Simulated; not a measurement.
Results of a calculation; reference values are marked as such.
All-electron atom: As2+ in [Ar] 3d10 4s2 4p1 (the NIST ground configuration). Level of theory: non-relativistic Kohn-Sham, OLYP, spin-unpolarised, spherical densities, point nucleus (a radial shooting solver on a logarithmic mesh with Libxc functionals).

Normalised radial functions P(r) = r R(r), r in bohr:

```
   r/bohr * 3d (the largest magnitude, 1.21, reaches the edge; | marks zero)
 0.004175 *
  0.00486 *
 0.005613 *
 0.006482 *
 0.007486 *
 0.008645 *
 0.009984 *
  0.01153 *
  0.01332 *
  0.01538 *
  0.01776 *
  0.02051 *
  0.02369 *
  0.02736 *
   0.0316 |*
  0.03649 |*
  0.04214 |*
  0.04906 | *
  0.05666 | *
  0.06543 |  *
  0.07557 |    *
  0.08727 |     *
   0.1008 |        *
   0.1164 |           *
   0.1344 |              *
   0.1552 |                   *
   0.1793 |                        *
   0.2071 |                              *
   0.2391 |                                    *
   0.2762 |                                         *
   0.3189 |                                               *
   0.3683 |                                                   *
   0.4254 |                                                     *
   0.4952 |                                                      *
   0.5719 |                                                    *
   0.6605 |                                                 *
   0.7628 |                                           *
    0.881 |                                     *
    1.017 |                              *
    1.175 |                       *
    1.357 |                 *
    1.567 |           *
     1.81 |       *
     2.09 |    *
    2.414 |  *
    2.788 |*
     3.22 |*
    3.718 *
    4.294 *
    4.999 *
    5.773 *
    6.668 *
      7.7 *
    8.893 *
    10.27 *
    11.86 *
     13.7 *
```

3d: eigenvalue -63.532 eV, 0 radial nodes, <r> = 0.669 bohr, 90 % of the charge inside 1.12 bohr.

Run time: the calculation behind this took 0.09 s on one thread (processor not recorded).
